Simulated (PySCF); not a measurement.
## Excitation energy of At by level of theory

At [Xe] 4f14 5d10 6s2 6p5 (2P) → At [Xe] 4f14 5d10 6s2 6p4 7s1 (4P), as a difference of total energies. Computed with PySCF 2.14 in aug-cc-pwCVTZ-PP with ECP60MDF (8s7p6d4f1g, 96 functions), with a scalar-relativistic core potential. Correlated levels: valence: 5s2 5p6 5d10 frozen. The calculations carry no spin-orbit coupling.

| method | excitation energy (cm⁻¹) |
| --- | --- |
| UHF | 46142 |
| MP2 (valence) | 48950 |
| SCS-MP2 (valence) | 49998 |
| CCSD (valence) | 49104 |
| CCSD(T) (valence) | 49146 |

Spin-orbit coupling is strong in these open shells (close to jj coupling). The scalar numbers leave it out and a first-order estimate fails, so it can dominate the gap to the real levels.

The promoted electron is Rydberg-like, and one or two diffuse shells describe it only roughly, which tends to raise the upper state.
